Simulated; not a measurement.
## Molecular dynamics of ClH7O2Si3

input.yaml

```yaml
crystal:
  periodic: [false, false, false]
  atoms:
    - { symbol: Si, position_ang: [-0.014792, 0.048111, 0.068067] }
    - { symbol: Cl, position_ang: [-0.51838, 0.210206, 2.147755] }
    - { symbol: H, position_ang: [1.41654, 0.22709, -0.059807] }
    - { symbol: O, position_ang: [-0.71569, 1.295862, -0.784561] }
    - { symbol: Si, position_ang: [-2.410033, 1.352644, -0.992636] }
    - { symbol: H, position_ang: [-3.106948, 1.383806, 0.279276] }
    - { symbol: H, position_ang: [-2.672653, 2.566885, -1.730558] }
    - { symbol: H, position_ang: [-2.883293, 0.212756, -1.756351] }
    - { symbol: O, position_ang: [-0.454801, -1.453342, -0.49867] }
    - { symbol: Si, position_ang: [-1.586579, -2.45659, 0.281091] }
    - { symbol: H, position_ang: [-1.036643, -3.031975, 1.49392] }
    - { symbol: H, position_ang: [-2.814116, -1.748855, 0.598505] }
    - { symbol: H, position_ang: [-1.868912, -3.508996, -0.670632] }
basis:
  gaussian: { orbitals: STO-3G }
hamiltonian:
  xc: r2scan
md:
  timestep: 1.0
  n_steps: 150
  ensemble: nvt_langevin
  temperature: 1000.0
  initial_velocities: maxwell_boltzmann
  seed: 414454
  friction: 0.005
```

Command:

```bash
$ dft run input.yaml --threads 1 --pin off --max-ram 2048MiB --backend cpu --events-out ev --progress --plain --runs-dir out
```

It starts from a relaxed structure.

Output, in part (one step line in 3, the closing report, with atoms numbered from 0):

```
md step     0: t =     0.00 fs  T =   923.1 K  F+E_penalty+E_count = -39896.92303509 eV  E_kin = 1.551120 eV  (21 SCF iters)
md step     3: t =     3.00 fs  T =   596.5 K  F+E_penalty+E_count = -39896.43421007 eV  E_kin = 1.002319 eV  (26 SCF iters)
md step     6: t =     6.00 fs  T =   595.4 K  F+E_penalty+E_count = -39896.35124265 eV  E_kin = 1.000483 eV  (26 SCF iters)
md step     9: t =     9.00 fs  T =   338.6 K  F+E_penalty+E_count = -39895.94755281 eV  E_kin = 0.569034 eV  (26 SCF iters)
md step    12: t =    12.00 fs  T =   527.0 K  F+E_penalty+E_count = -39896.28847834 eV  E_kin = 0.885481 eV  (26 SCF iters)
md step    15: t =    15.00 fs  T =   529.6 K  F+E_penalty+E_count = -39896.18367787 eV  E_kin = 0.889921 eV  (26 SCF iters)
md step    18: t =    18.00 fs  T =   619.7 K  F+E_penalty+E_count = -39896.31415331 eV  E_kin = 1.041265 eV  (25 SCF iters)
md step    21: t =    21.00 fs  T =   391.0 K  F+E_penalty+E_count = -39895.98302347 eV  E_kin = 0.657093 eV  (26 SCF iters)
md step    24: t =    24.00 fs  T =   463.8 K  F+E_penalty+E_count = -39896.10738995 eV  E_kin = 0.779352 eV  (26 SCF iters)
md step    27: t =    27.00 fs  T =   531.8 K  F+E_penalty+E_count = -39896.10683595 eV  E_kin = 0.893559 eV  (26 SCF iters)
md step    30: t =    30.00 fs  T =   641.2 K  F+E_penalty+E_count = -39896.28926188 eV  E_kin = 1.077436 eV  (26 SCF iters)
md step    33: t =    33.00 fs  T =   548.6 K  F+E_penalty+E_count = -39896.02349256 eV  E_kin = 0.921800 eV  (26 SCF iters)
md step    36: t =    36.00 fs  T =   495.7 K  F+E_penalty+E_count = -39895.92641032 eV  E_kin = 0.833025 eV  (26 SCF iters)
md step    39: t =    39.00 fs  T =   492.7 K  F+E_penalty+E_count = -39895.88393887 eV  E_kin = 0.827877 eV  (25 SCF iters)
md step    42: t =    42.00 fs  T =   473.8 K  F+E_penalty+E_count = -39895.91074092 eV  E_kin = 0.796204 eV  (26 SCF iters)
md step    45: t =    45.00 fs  T =   507.2 K  F+E_penalty+E_count = -39896.03405801 eV  E_kin = 0.852239 eV  (26 SCF iters)
md step    48: t =    48.00 fs  T =   472.0 K  F+E_penalty+E_count = -39895.97400005 eV  E_kin = 0.793141 eV  (26 SCF iters)
md step    51: t =    51.00 fs  T =   433.5 K  F+E_penalty+E_count = -39895.88984105 eV  E_kin = 0.728430 eV  (26 SCF iters)
md step    54: t =    54.00 fs  T =   320.6 K  F+E_penalty+E_count = -39895.60093206 eV  E_kin = 0.538751 eV  (26 SCF iters)
md step    57: t =    57.00 fs  T =   340.9 K  F+E_penalty+E_count = -39895.62906249 eV  E_kin = 0.572817 eV  (26 SCF iters)
md step    60: t =    60.00 fs  T =   431.9 K  F+E_penalty+E_count = -39895.78092006 eV  E_kin = 0.725793 eV  (26 SCF iters)
md step    63: t =    63.00 fs  T =   594.9 K  F+E_penalty+E_count = -39896.11070828 eV  E_kin = 0.999734 eV  (26 SCF iters)
md step    66: t =    66.00 fs  T =   623.7 K  F+E_penalty+E_count = -39896.12344765 eV  E_kin = 1.048111 eV  (26 SCF iters)
md step    69: t =    69.00 fs  T =   528.1 K  F+E_penalty+E_count = -39896.01149105 eV  E_kin = 0.887358 eV  (26 SCF iters)
md step    72: t =    72.00 fs  T =   541.1 K  F+E_penalty+E_count = -39895.99050964 eV  E_kin = 0.909229 eV  (26 SCF iters)
md step    75: t =    75.00 fs  T =   721.3 K  F+E_penalty+E_count = -39896.27588856 eV  E_kin = 1.212091 eV  (26 SCF iters)
md step    78: t =    78.00 fs  T =   699.3 K  F+E_penalty+E_count = -39896.22230313 eV  E_kin = 1.175008 eV  (26 SCF iters)
md step    81: t =    81.00 fs  T =   695.5 K  F+E_penalty+E_count = -39896.16998606 eV  E_kin = 1.168714 eV  (26 SCF iters)
md step    84: t =    84.00 fs  T =   563.2 K  F+E_penalty+E_count = -39895.88202975 eV  E_kin = 0.946315 eV  (26 SCF iters)
md step    87: t =    87.00 fs  T =   611.9 K  F+E_penalty+E_count = -39895.99587583 eV  E_kin = 1.028225 eV  (26 SCF iters)
md step    90: t =    90.00 fs  T =   610.5 K  F+E_penalty+E_count = -39896.05006661 eV  E_kin = 1.025829 eV  (25 SCF iters)
md step    93: t =    93.00 fs  T =   805.5 K  F+E_penalty+E_count = -39896.26516119 eV  E_kin = 1.353600 eV  (26 SCF iters)
md step    96: t =    96.00 fs  T =   747.4 K  F+E_penalty+E_count = -39896.13503333 eV  E_kin = 1.255860 eV  (26 SCF iters)
md step    99: t =    99.00 fs  T =   708.9 K  F+E_penalty+E_count = -39896.13788618 eV  E_kin = 1.191228 eV  (26 SCF iters)
md step   102: t =   102.00 fs  T =   688.9 K  F+E_penalty+E_count = -39896.05782738 eV  E_kin = 1.157558 eV  (26 SCF iters)
md step   105: t =   105.00 fs  T =   776.5 K  F+E_penalty+E_count = -39896.18297899 eV  E_kin = 1.304851 eV  (25 SCF iters)
md step   108: t =   108.00 fs  T =   825.6 K  F+E_penalty+E_count = -39896.28698910 eV  E_kin = 1.387315 eV  (25 SCF iters)
md step   111: t =   111.00 fs  T =   813.1 K  F+E_penalty+E_count = -39896.21129293 eV  E_kin = 1.366361 eV  (23 SCF iters)
md step   114: t =   114.00 fs  T =   741.1 K  F+E_penalty+E_count = -39895.92730661 eV  E_kin = 1.245348 eV  (26 SCF iters)
md step   117: t =   117.00 fs  T =   683.5 K  F+E_penalty+E_count = -39895.73208846 eV  E_kin = 1.148490 eV  (26 SCF iters)
md step   120: t =   120.00 fs  T =   805.9 K  F+E_penalty+E_count = -39895.78869637 eV  E_kin = 1.354182 eV  (24 SCF iters)
md step   123: t =   123.00 fs  T =   903.7 K  F+E_penalty+E_count = -39895.96605664 eV  E_kin = 1.518512 eV  (26 SCF iters)
md step   126: t =   126.00 fs  T =   931.8 K  F+E_penalty+E_count = -39896.00910357 eV  E_kin = 1.565814 eV  (26 SCF iters)
md step   129: t =   129.00 fs  T =   822.0 K  F+E_penalty+E_count = -39895.92182203 eV  E_kin = 1.381325 eV  (23 SCF iters)
md step   132: t =   132.00 fs  T =   849.9 K  F+E_penalty+E_count = -39896.03757810 eV  E_kin = 1.428237 eV  (26 SCF iters)
md step   135: t =   135.00 fs  T =   931.7 K  F+E_penalty+E_count = -39896.07768727 eV  E_kin = 1.565532 eV  (26 SCF iters)
md step   138: t =   138.00 fs  T =   894.8 K  F+E_penalty+E_count = -39895.99367958 eV  E_kin = 1.503679 eV  (27 SCF iters)
md step   141: t =   141.00 fs  T =   702.4 K  F+E_penalty+E_count = -39895.54264204 eV  E_kin = 1.180361 eV  (27 SCF iters)
md step   144: t =   144.00 fs  T =   626.3 K  F+E_penalty+E_count = -39895.43481775 eV  E_kin = 1.052385 eV  (26 SCF iters)
md step   147: t =   147.00 fs  T =   746.3 K  F+E_penalty+E_count = -39895.58557574 eV  E_kin = 1.254123 eV  (25 SCF iters)
md step   150: t =   150.00 fs  T =  1076.4 K  F+E_penalty+E_count = -39896.09622442 eV  E_kin = 1.808727 eV  (25 SCF iters)
Total energy: -39896.09623242 eV, -1466.1544939962 hartree
Atom 0 at    -0.171330    -0.297986    -0.029510 Å, force    -1.577592     0.616071     0.334929 eV/Å
Atom 1 at    -0.217662     0.282892     2.141117 Å, force    -0.146037    -0.661660    -1.232039 eV/Å
Atom 2 at     1.242279    -0.385622    -0.240425 Å, force     0.479742    -0.487108    -0.274000 eV/Å
Atom 3 at    -0.705153     1.011808    -0.976062 Å, force    -0.707657    -0.114312     0.801753 eV/Å
Atom 4 at    -2.352304     1.565769    -0.602362 Å, force     1.552897    -1.451231     0.679797 eV/Å
Atom 5 at    -2.489537     1.359452     0.887952 Å, force    -0.427251     0.355292    -1.382929 eV/Å
Atom 6 at    -2.348198     2.964922    -0.977695 Å, force    -0.281062    -0.068491    -0.035089 eV/Å
Atom 7 at    -3.256381     0.715054    -1.411468 Å, force     0.106522     0.659466     0.506901 eV/Å
Atom 8 at    -1.205144    -1.561826    -0.508584 Å, force     0.970527     0.354711     0.282434 eV/Å
Atom 9 at    -1.546903    -3.070755     0.241637 Å, force    -2.000691     1.732242     0.554832 eV/Å
Atom 10 at    -0.424536    -3.642048     0.936725 Å, force     0.068484    -0.017340     0.554121 eV/Å
Atom 11 at    -2.873502    -2.764726     0.921791 Å, force     1.672554    -0.467773     0.240410 eV/Å
Atom 12 at    -2.026458    -4.016160    -0.699007 Å, force     0.289563    -0.449869    -1.031121 eV/Å
Dipole moment:    -0.189298    -0.365585    -0.467547 e Å
```

The run went to its last step. The mean temperature of the second half is 23 % below the set value. A run of 0.15 ps of so small a system gives no equilibrium averages. Limits of this set-up: minimal basis.

The same pairs are bonded in the first frame and the last. Pairs count as bonded within 1.25 times the sum of covalent radii (0.12 Å more for H–H).

Last frame:

```xyz
13
Properties=species:S:1:pos:R:3
Si -0.171 -0.298 -0.029
Cl -0.218 0.283 2.141
H 1.242 -0.386 -0.240
O -0.705 1.012 -0.976
Si -2.352 1.566 -0.602
H -2.490 1.359 0.888
H -2.348 2.965 -0.978
H -3.256 0.715 -1.411
O -1.205 -1.562 -0.509
Si -1.547 -3.071 0.242
H -0.424 -3.642 0.937
H -2.873 -2.765 0.922
H -2.026 -4.016 -0.699
```

Run time: 13 min on 1 thread of Intel(R) Xeon(R) Platinum 8488C (Sapphire Rapids) (shared host), peak memory 0.15 GiB.
